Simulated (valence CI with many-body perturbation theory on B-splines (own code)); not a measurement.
## E1 line list for Th LXXXIII

Method: relativistic CI+MBPT: six valence electrons over a frozen Dirac-Fock core [He], a basis of 9 s, 9 p, 8 d, 6 f, 3 g, 1 h functions for each j, with the one-electron correlation potential Σ1, the two-electron term Σ2, the three-electron term Σ3, Breit, model QED; selected CI, second order for the rest, scaled by the run's own slope (own B-spline code, finite nucleus).

No measured spectrum was set against this ion. As an estimate, large intervals hold to a few tenths of a per cent, small ones and those within an open d or f shell to about a per cent. Among the levels kept, up to 1900 cm⁻¹ of a level comes from second order outside the variational space, and about a tenth of that is noise between levels of different J, which matters for small intervals.

Lines 151 to 200 of 229 in falling wavelength, among levels below 138590 × 10³ cm⁻¹, chosen from the strongest by gf and those to the six lowest levels. Wavelengths and rates use the calculated energies. Electric multipoles are in the length gauge with retardation, E1 and E2 with the static RPA response of the core. Weak lines are less certain than strong ones. Lines between different terms over intervals too small for the method are left out, as are lines whose strength nearly cancels. The highest levels of a list are the least certain.

Levels are named by their leading jj configuration (3d3/2^4 stands for four electrons in 3d with j = 3/2), which in mixed levels can hold well under half, so a name can repeat and another be missing. Letters in brackets count levels of one name in rising energy.

| λ vac (nm) | Upper | Lower | A (s⁻¹) | S (a.u.) |
| --- | --- | --- | --- | --- |
| 0.1261 | (2s^2 2p1/2^2 2p3/2 3p3/2) J=3 | (2s 2p1/2^2 2p3/2^3) J=2 | 4.26e+10 | 2.95e-07 |
| 0.1260 | (2s^2 2p1/2^2 2p3/2 3p3/2) J=1 | (2s 2p1/2^2 2p3/2^3) J=2 | 1.21e+11 | 3.59e-07 |
| 0.1256 | (2s^2 2p1/2^2 2p3/2 3p3/2) J=2 | (2s 2p1/2^2 2p3/2^3) J=2 | 6.17e+10 | 3.02e-07 |
| 0.1177 | (2s^2 2p1/2^2 2p3/2 3d3/2) J=2 | (2s^2 2p1/2 2p3/2^3) J=2 | 1.44e+10 | 5.81e-08 |
| 0.1176 | (2s^2 2p1/2^2 2p3/2 3d3/2) J=3 | (2s^2 2p1/2 2p3/2^3) J=2 | 2.74e+09 | 1.54e-08 |
| 0.1176 | (2s^2 2p1/2^2 2p3/2 3d3/2) J=1 | (2s^2 2p1/2 2p3/2^3) J=2 | 4.16e+10 | 1.00e-07 |
| 0.1175 | (2s^2 2p1/2^2 2p3/2 3d3/2) J=2 | (2s^2 2p1/2 2p3/2^3) J=1 | 5.92e+10 | 2.37e-07 |
| 0.1174 | (2s^2 2p1/2^2 2p3/2 3d3/2) J=1 | (2s^2 2p1/2 2p3/2^3) J=1 | 1.63e+09 | 3.91e-09 |
| 0.1173 | (2s^2 2p1/2^2 2p3/2 3d3/2) J=0 | (2s^2 2p1/2 2p3/2^3) J=1 | 2.76e+10 | 2.20e-08 |
| 0.1150 | (2s^2 2p1/2^2 2p3/2 3d5/2) J=2 | (2s^2 2p1/2 2p3/2^3) J=2 | 3.42e+09 | 1.28e-08 |
| 0.1148 | (2s^2 2p1/2^2 2p3/2 3d5/2) J=2 | (2s^2 2p1/2 2p3/2^3) J=1 | 5.50e+08 | 2.05e-09 |
| 0.1148 | (2s^2 2p1/2^2 2p3/2 3d5/2) J=3 | (2s^2 2p1/2 2p3/2^3) J=2 | 4.11e+09 | 2.15e-08 |
| 0.1146 | (2s^2 2p1/2^2 2p3/2 3d5/2) J=1 | (2s^2 2p1/2 2p3/2^3) J=2 | 3.56e+09 | 7.93e-09 |
| 0.1144 | (2s^2 2p1/2^2 2p3/2 3d5/2) J=1 | (2s^2 2p1/2 2p3/2^3) J=1 | 8.52e+09 | 1.89e-08 |
| 0.1014 | (2s^2 2p1/2 2p3/2^2 3p1/2) J=1 [a] | (2s 2p1/2^2 2p3/2^3) J=1 | 2.42e+11 | 3.74e-07 |
| 0.1014 | (2s^2 2p1/2 2p3/2^2 3p1/2) J=2 [a] | (2s 2p1/2^2 2p3/2^3) J=1 | 1.01e+10 | 2.60e-08 |
| 0.1007 | (2s^2 2p1/2 2p3/2^2 3p1/2) J=2 [b] | (2s 2p1/2^2 2p3/2^3) J=1 | 1.27e+12 | 3.20e-06 |
| 0.1006 | (2s^2 2p1/2 2p3/2^2 3p1/2) J=1 [b] | (2s 2p1/2^2 2p3/2^3) J=1 | 1.06e+11 | 1.61e-07 |
| 0.1005 | (2s^2 2p1/2 2p3/2^2 3p1/2) J=1 [a] | (2s 2p1/2^2 2p3/2^3) J=2 | 2.89e+09 | 4.34e-09 |
| 0.1004 | (2s^2 2p1/2 2p3/2^2 3p1/2) J=2 [a] | (2s 2p1/2^2 2p3/2^3) J=2 | 1.22e+11 | 3.05e-07 |
| 0.1003 | (2s^2 2p1/2 2p3/2^2 3p1/2) J=3 | (2s 2p1/2^2 2p3/2^3) J=2 | 1.60e+11 | 5.57e-07 |
| 0.1001 | (2s^2 2p1/2 2p3/2^2 3p1/2) J=0 | (2s 2p1/2^2 2p3/2^3) J=1 | 2.31e+12 | 1.14e-06 |
| 0.09982 | (2s^2 2p1/2 2p3/2^2 3p1/2) J=2 [b] | (2s 2p1/2^2 2p3/2^3) J=2 | 2.12e+12 | 5.21e-06 |
| 0.09972 | (2s^2 2p1/2 2p3/2^2 3p1/2) J=1 [b] | (2s 2p1/2^2 2p3/2^3) J=2 | 1.08e+11 | 1.59e-07 |
| 0.09851 | (2s 2p1/2^2 2p3/2^2 3s) J=2 [a] | (2s 2p1/2^2 2p3/2^3) J=1 | 6.23e+13 | 1.47e-04 |
| 0.09795 | (2s 2p1/2^2 2p3/2^2 3s) J=3 | (2s 2p1/2^2 2p3/2^3) J=2 | 1.06e+14 | 3.43e-04 |
| 0.09780 | (2s^2 2p1/2^2 2p3/2 3s) J=1 | (2s^2 2p1/2^2 2p3/2^2) J=0 | 2.12e+14 | 2.94e-04 |
| 0.09768 | (2s 2p1/2^2 2p3/2^2 3s) J=1 [a] | (2s 2p1/2^2 2p3/2^3) J=1 | 5.95e+13 | 8.21e-05 |
| 0.09763 | (2s 2p1/2^2 2p3/2^2 3s) J=2 [a] | (2s 2p1/2^2 2p3/2^3) J=2 | 5.69e+14 | 1.31e-03 |
| 0.09761 | (2s 2p1/2^2 2p3/2^2 3s) J=1 [b] | (2s 2p1/2^2 2p3/2^3) J=1 | 5.28e+14 | 7.27e-04 |
| 0.09753 | (2s 2p1/2^2 2p3/2^2 3s) J=2 [b] | (2s 2p1/2^2 2p3/2^3) J=1 | 9.28e+13 | 2.12e-04 |
| 0.09750 | (2s^2 2p1/2 2p3/2^2 3s) J=2 [a] | (2s^2 2p1/2 2p3/2^3) J=2 | 2.48e+13 | 5.68e-05 |
| 0.09738 | (2s^2 2p1/2 2p3/2^2 3s) J=1 [a] | (2s^2 2p1/2 2p3/2^3) J=2 | 1.08e+14 | 1.47e-04 |
| 0.09737 | (2s^2 2p1/2 2p3/2^2 3s) J=2 [a] | (2s^2 2p1/2 2p3/2^3) J=1 | 8.64e+13 | 1.97e-04 |
| 0.09732 | (2s^2 2p1/2 2p3/2^2 3s) J=3 | (2s^2 2p1/2 2p3/2^3) J=2 | 1.07e+14 | 3.42e-04 |
| 0.09729 | (2s 2p1/2^2 2p3/2^2 3s) J=0 | (2s 2p1/2^2 2p3/2^3) J=1 | 3.09e+14 | 1.41e-04 |
| 0.09726 | (2s^2 2p1/2^2 2p3/2 3s) J=2 | (2s^2 2p1/2^2 2p3/2^2) J=2 | 3.17e+14 | 7.20e-04 |
| 0.09724 | (2s^2 2p1/2 2p3/2^2 3s) J=1 [a] | (2s^2 2p1/2 2p3/2^3) J=1 | 5.35e+14 | 7.29e-04 |
| 0.09723 | (2s^2 2p1/2 2p3/2^2 3s) J=2 [b] | (2s^2 2p1/2 2p3/2^3) J=2 | 5.66e+14 | 1.28e-03 |
| 0.09717 | (2s^2 2p1/2^2 2p3/2 3s) J=1 | (2s^2 2p1/2^2 2p3/2^2) J=2 | 5.26e+14 | 7.14e-04 |
| 0.09710 | (2s^2 2p1/2 2p3/2^2 3s) J=2 [b] | (2s^2 2p1/2 2p3/2^3) J=1 | 7.64e+13 | 1.73e-04 |
| 0.09682 | (2s 2p1/2^2 2p3/2^2 3s) J=1 [a] | (2s 2p1/2^2 2p3/2^3) J=2 | 2.63e+14 | 3.53e-04 |
| 0.09675 | (2s 2p1/2^2 2p3/2^2 3s) J=1 [b] | (2s 2p1/2^2 2p3/2^3) J=2 | 1.23e+14 | 1.65e-04 |
| 0.09671 | (2s^2 2p1/2 2p3/2^2 3s) J=1 [b] | (2s^2 2p1/2 2p3/2^3) J=2 | 2.67e+14 | 3.58e-04 |
| 0.09667 | (2s 2p1/2^2 2p3/2^2 3s) J=2 [b] | (2s 2p1/2^2 2p3/2^3) J=2 | 1.66e+13 | 3.69e-05 |
| 0.09661 | (2s^2 2p1/2 2p3/2^2 3s) J=0 | (2s^2 2p1/2 2p3/2^3) J=1 | 3.24e+14 | 1.44e-04 |
| 0.09658 | (2s^2 2p1/2 2p3/2^2 3s) J=1 [b] | (2s^2 2p1/2 2p3/2^3) J=1 | 5.32e+13 | 7.10e-05 |
| 0.09267 | (2s 2p1/2^2 2p3/2^2 3p1/2) J=3 | (2s^2 2p1/2 2p3/2^3) J=2 | 6.76e+10 | 1.86e-07 |
| 0.09267 | (2s 2p1/2^2 2p3/2^2 3p1/2) J=2 [a] | (2s^2 2p1/2 2p3/2^3) J=2 | 1.52e+11 | 2.98e-07 |
| 0.09255 | (2s 2p1/2^2 2p3/2^2 3p1/2) J=2 [a] | (2s^2 2p1/2 2p3/2^3) J=1 | 4.14e+11 | 8.09e-07 |

Cost: the run behind this needed 4.5 min (wall time) on one thread of Intel Xeon at 2.3 GHz. The host was shared with other jobs.
